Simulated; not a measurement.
Problem. Charge is removed step by step from the 2s down level of the gadolinium ion Gd2+, starting from [He] 2s(up 1, down 1) 2p6 3s2 3p6 3d10 4s2 4p6 4d10 4f7 5s2 5p6 5d1. Calculated with a radial shooting solver on a logarithmic mesh with Libxc functionals: scalar-relativistic Kohn-Sham, PBEsol, spin-polarised, spherical densities, point nucleus; open shells are filled with parallel spins first (spin-orbit coupling, left out, can overturn this in heavy ions). At the starting occupation the eigenvalue is -8282.5 eV. Estimate the energy to remove one whole electron from this level, the eigenvalue at the end, and how far E(n) bends from a straight line.

Solution. Delta-SCF 8351.6 eV; final eigenvalue -8438.6 eV; the deviation from the straight line is -19.584 eV at 0.5 electron removed, the largest on the grid computed. Slater's transition state (half an electron removed) gives 8360.4 eV. Integrating minus the eigenvalue over the occupation (Janak's theorem) gives 8360.4 eV. In this scalar-relativistic scheme the density is built from large components alone, so the theorem holds only approximately. The mean slope of the eigenvalue, de/dn, is 156 eV per electron.

Time and hardware: 5 timed runs behind this needed 0.15 to 0.16 s of wall time each (median 0.16 s), on one thread (processor not recorded).
